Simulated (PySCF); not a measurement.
C3H6F2Si, SMILES F/C=C\[SiH2]CF. Heavy atoms are numbered as in [F:1]/[CH:2]=[CH:3]\[SiH2:4][CH2:5][F:6]. Hydrogens are named by the atom that carries them.

Geometry optimised at ωB97X-D3(BJ)/def2-SVP. The structure was generated by enumeration; whether it is a known compound was not checked. Other conformers were not sampled.

Level of theory: PBE/def2-TZVP (PySCF).

ESP charges are fitted to the potential on shells at 1.4 to 2.0 van der Waals radii. Atomic charges (e), one atom of each kind:

```
atom        ESP fit    IAO  meta-Löwdin  Löwdin
----------  -------  -----  -----------  ------
F1            -0.16  -0.25        -0.24    0.19
C2 (CH)        0.15   0.15         0.17   -0.31
C3 (CH)       -0.55  -0.50        -0.41   -0.31
Si4 (SiH2)     0.55   0.73         0.58    0.31
C5 (CH2)      -0.14  -0.24        -0.15   -0.47
F6            -0.21  -0.31        -0.30    0.09
H on C2        0.12   0.16         0.13    0.13
H on C3        0.21   0.18         0.15    0.16
H on Si4      -0.11  -0.11        -0.08   -0.02
H on C5        0.13   0.15         0.13    0.12
```

Computed Mayer and Wiberg (Löwdin basis) orders of the bonds:
```
bond    Mayer  Wiberg
------  -----  ------
F1–C2    1.07    1.76
C2–C3    1.86    2.14
C3–Si4   0.96    1.12
Si4–C5   1.01    1.14
C5–F6    0.99    1.66
```
